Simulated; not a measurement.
The same path of CH₆GeOSi (10 atoms, charge 0, multiplicity 1) was run twice with different band settings. Lost on the way: Si4–H10. Made: O3–H10.

All numbers below come from RKS PBE-D4/def2-SVP.

Relaxed end points:

```xyz
10
Properties=species:S:1:pos:R:3
C -1.474 0.366 -0.959
Ge -0.399 -0.362 0.511
O 1.240 -1.058 -0.233
Si 1.812 0.109 0.860
H -0.946 1.211 -1.437
H -2.456 0.713 -0.580
H -1.638 -0.434 -1.709
H -1.121 -1.537 1.232
H 2.591 -0.383 2.049
H 2.474 1.324 0.269
```

```xyz
10
Properties=species:S:1:pos:R:3
C -1.318 0.457 -0.827
Ge -0.296 -0.236 0.720
O 1.549 -0.537 -0.121
Si 1.826 0.726 1.338
H -0.937 1.450 -1.137
H -2.380 0.574 -0.530
H -1.280 -0.248 -1.681
H -0.715 -1.738 0.892
H 2.032 -0.443 2.324
H 1.602 -0.059 -0.974
```

Common settings: movable images 9; climbing image yes; spring 5.0 eV/Å²; optimiser quadratic models (default); start path through a guess of the saddle point; iteration limit 60; end points relaxed.

| run | force threshold |
| --- | --- |
| 1 | 0.05 eV/Å |
| 2 | 0.2 eV/Å |

(1) What does each run give, and how far can it be trusted?

Results:

(1) Run 1: converged after 10 iterations, highest image 2.218 eV above the first end. A vibrational analysis at the climbing image gives one clearly imaginary mode, 1312i cm⁻¹: a first-order saddle point.
Run 2: converged after 7 iterations, highest image 2.222 eV above the first end. The threshold of 0.2 eV/Å is loose, so the images may lie well off the minimum-energy path. The order of the stationary point at the top wasn't checked.
The orbitals stay closed-shell, which can raise the energy where a bond breaks towards radicals; this wasn't checked here.

Wall-clock times: PBE-D4/def2-SVP relaxation (2 runs, 10 atoms), 17 to 30 s each; PBE-D4/def2-SVP vibrational analysis, 74 s; PBE-D4/def2-SVP path search (2 runs, 10 atoms), 2.3 to 3.2 min each. They ran on 2 threads of Arm Neoverse V1. Launch command: `dft run input.yaml --threads 2 --pin off --max-ram 3072MiB --backend cpu --events-out ev --progress --plain --runs-dir out`. Each time covers all that its run computed. The hosts were shared, so the times are rough. The program was a development build.
